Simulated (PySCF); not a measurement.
The aim was a calculation of AlCl2F (SMILES [F][Al]([Cl])[Cl]), singlet, geometry from GFN2-xTB (such geometries of metal compounds can be far from the true shape) with PySCF with LC-WPBE/6-31G, TDA.

Input for PySCF:
```python
from pyscf import gto, scf, dft, tdscf

mol = gto.M(
    atom='''
Al    0.260491   -0.087644   -0.041759
F     1.811311   -0.609430   -0.290372
Cl   -0.552815   -0.519004    1.754756
Cl   -0.605313    0.908666   -1.569096
''',
    basis='6-31g',
    charge=0,
    spin=0,
    verbose=4,
)

mf = dft.RKS(mol)
mf.xc = 'lc_wpbe'
mf.kernel()
td = mf.TDA()
td.nstate = 5
td.kernel()
td.analyze()
```

Output, abridged:

```
PySCF version 2.14.0

[INPUT] verbose = 4
[INPUT] num. atoms = 4
[INPUT] num. electrons = 56
[INPUT] charge = 0
[INPUT] spin (= nelec alpha-beta = 2S) = 0
[INPUT] symmetry False subgroup None
[INPUT] Mole.unit = angstrom
[INPUT] Symbol           X                Y                Z      unit          X                Y                Z       unit  Magmom
[...]
nuclear repulsion = 247.327128335411
number of shells = 26
number of NR pGTOs = 160
number of NR cGTOs = 48
basis = 6-31g
ecp = {}

******** <class 'pyscf.dft.rks.RKS'> ********
method = RKS
initial guess = minao
damping factor = 0
level_shift factor = 0
DIIS = <class 'pyscf.scf.diis.CDIIS'>
diis_start_cycle = 1
diis_space = 8
diis_damp = 0
SCF conv_tol = 1e-09
SCF conv_tol_grad = None
SCF max_cycles = 50
direct_scf = True
direct_scf_tol = 1e-13
XC library pyscf.dft.libxc version 7.1.2
    S. Lehtola, C. Steigemann, M. J. T. Oliveira, and M. A. L. Marques,  SoftwareX 7, 1–5 (2018)
XC functionals = lc_wpbe
    O. A. Vydrov and G. E. Scuseria,  J. Chem. Phys. 125, 234109 (2006)
radial grids:
    Treutler-Ahlrichs [JCP 102, 346 (1995); DOI:10.1063/1.469408] (M4) radial grids

becke partition: Becke, JCP 88, 2547 (1988); DOI:10.1063/1.454033
pruning grids: <function nwchem_prune>
grids dens level: 3
symmetrized grids: False
atomic radii adjust function: <function treutler_atomic_radii_adjust>
small_rho_cutoff = 0
Set gradient conv threshold to 3.16228e-05
Initial guess from minao.
tot grids = 71208
init E= -1262.62018108807
[...]
cycle= 1 E= -1262.21684889656  delta_E= 0.403  |g|= 0.656  |ddm|= 1.98
[...]
cycle= 2 E= -1262.23700797358  delta_E= -0.0202  |g|= 0.735  |ddm|= 1.31
[...]
cycle= 3 E= -1262.31976182046  delta_E= -0.0828  |g|= 0.0554  |ddm|= 0.501
[...]
cycle= 4 E= -1262.3206335661  delta_E= -0.000872  |g|= 0.0161  |ddm|= 0.0904
[...]
cycle= 5 E= -1262.3207194646  delta_E= -8.59e-05  |g|= 0.00186  |ddm|= 0.0271
[...]
cycle= 6 E= -1262.32072262777  delta_E= -3.16e-06  |g|= 0.000353  |ddm|= 0.00654
[...]
cycle= 7 E= -1262.32072276625  delta_E= -1.38e-07  |g|= 7.04e-05  |ddm|= 0.00128
[...]
cycle= 8 E= -1262.32072277186  delta_E= -5.61e-09  |g|= 1.5e-05  |ddm|= 0.000269
[...]
cycle= 9 E= -1262.32072277204  delta_E= -1.83e-10  |g|= 1.58e-06  |ddm|= 5.4e-05
[...]
Extra cycle  E= -1262.32072277204  delta_E= -1.59e-12  |g|= 6.76e-07  |ddm|= 4.93e-06
converged SCF energy = -1262.32072277204
<class 'pyscf.tdscf.rks.TDA'> does not have attributes  nstate

******** <class 'pyscf.tdscf.rks.TDA'> for <class 'pyscf.dft.rks.RKS'> ********
nstates = 3 singlet
deg_eia_thresh = 1.000e-03
wfnsym = None
conv_tol = 1e-05
eigh lindep = 1e-12
eigh level_shift = 0
eigh max_cycle = 100

Excitation energies (eV)
[7.51565895 7.69556239 8.05453921]

** Singlet excitation energies and oscillator strengths **
Excited State   1:      7.51566 eV    164.97 nm  f=0.0158
      28 -> 29        0.68268
Excited State   2:      7.69556 eV    161.11 nm  f=0.0000
      27 -> 29        0.69254
Excited State   3:      8.05454 eV    153.93 nm  f=0.0000
      24 -> 30        0.11294
      28 -> 30       -0.69122

** Transition electric dipole moments (AU) **
state          X           Y           Z        Dip. S.      Osc.
  1         0.0043     -0.1155      0.2689      0.0857      0.0158
  2        -0.0000      0.0000      0.0000      0.0000      0.0000
  3         0.0000     -0.0001     -0.0000      0.0000      0.0000

** Transition velocity dipole moments (imaginary part, AU) **
state          X           Y           Z        Dip. S.      Osc.
  1         0.0010     -0.0267      0.0623      0.0046      0.0111
  2        -0.0000      0.0000      0.0000      0.0000      0.0000
  3         0.0000     -0.0000     -0.0000      0.0000      0.0000

** Transition magnetic dipole moments (imaginary part, AU) **
state          X           Y           Z
  1        -0.1858     -0.4596     -0.1945
  2         0.4558     -0.1534     -0.0731
  3         0.1264     -0.0425     -0.0203
```

Question: Why isn't this the intended calculation, and what should change?

Answer: td.nstate is no attribute, so the default of three states ran. The run ends without an error and gives excitation energies of 7.516, 7.696, 8.055 eV, where the correct input gives 7.516, 7.696, 8.047, 8.055, 8.099 eV. The three states found are not the lowest three: the iterative solver skipped the bright state at 8.047 eV (f = 0.073), so the dark state printed as third is really the fourth. Mend: td.nstates.
```diff
 td = mf.TDA()
-td.nstate = 5
+td.nstates = 5
 td.kernel()
```
